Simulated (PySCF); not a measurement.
Ga(H)2(Me)(OH2) (CH7GaO), SMILES O.[CH3][GaH2] (of its parts, which are bonded in the computed structure), neutral, multiplicity 1.

Coordinates come from a ωB97X-D3(BJ)/def2-SVP optimisation.

Calculation: PBE/def2-TZVPD (PySCF).

Symmetry labels are those of the subgroup Cs that the program uses (full group Cs).

Task: List the valence orbital energies around the gap with their symmetry. (The exact figures need the calculation; the answer reports its results.)

Result: 
```tsv
orbital	symmetry	energy (eV)
HOMO−7	A"	-14.94
HOMO−6	A'	-11.95
HOMO−5	A'	-10.18
HOMO−4	A"	-9.02
HOMO−3	A'	-9.00
HOMO−2	A'	-8.60
HOMO−1	A"	-6.35
HOMO	A'	-6.13
LUMO	A'	-1.62
LUMO+1	A'	-0.08
LUMO+2	A'	0.29
LUMO+3	A"	0.36
```
